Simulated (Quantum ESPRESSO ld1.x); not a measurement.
Results of a calculation; reference values are marked as such.
Initial-state core-level shifts of the americium ion Am+ when its valence configuration changes from [Rn] 5f7 7s1. Level of theory: Dirac Kohn-Sham, LDA (Slater exchange, Perdew-Zunger correlation), spin-unpolarised, spherical densities, point nucleus; open shells fill j = l - 1/2 first (ld1.x of Quantum ESPRESSO 7.5). Shifts are changes of the shell-averaged eigenvalues in eV (positive: less bound).

| valence | 3d | 4p | 4f | 5d |
|---|---|---|---|---|
| 5f6 6d1 7s1 | -4.574 | -4.567 | -4.597 | -4.260 |
| 5f7 7p1 | -1.008 | -1.011 | -1.010 | -1.021 |
| 5f6 7s2 | -6.066 | -6.049 | -6.077 | -5.772 |
| 5f8 | +4.675 | +4.687 | +4.707 | +4.572 |
| 5f6 7s1 7p1 | -7.076 | -7.061 | -7.089 | -6.784 |
| 5f5.5 6d1 7s1.5 | -7.982 | -7.942 | -7.989 | -7.402 |
| 5f6.5 6d0.5 7s1 | -2.208 | -2.207 | -2.221 | -2.071 |
| 5f7.5 6d0.5 | +3.020 | +3.022 | +3.033 | +2.974 |
| 5f6.5 7s1 7p0.5 | -3.398 | -3.395 | -3.408 | -3.281 |

Timing: 10 timed runs behind this needed 0.9 to 1.1 s of wall time each (median 0.98 s), on one thread (processor not recorded).
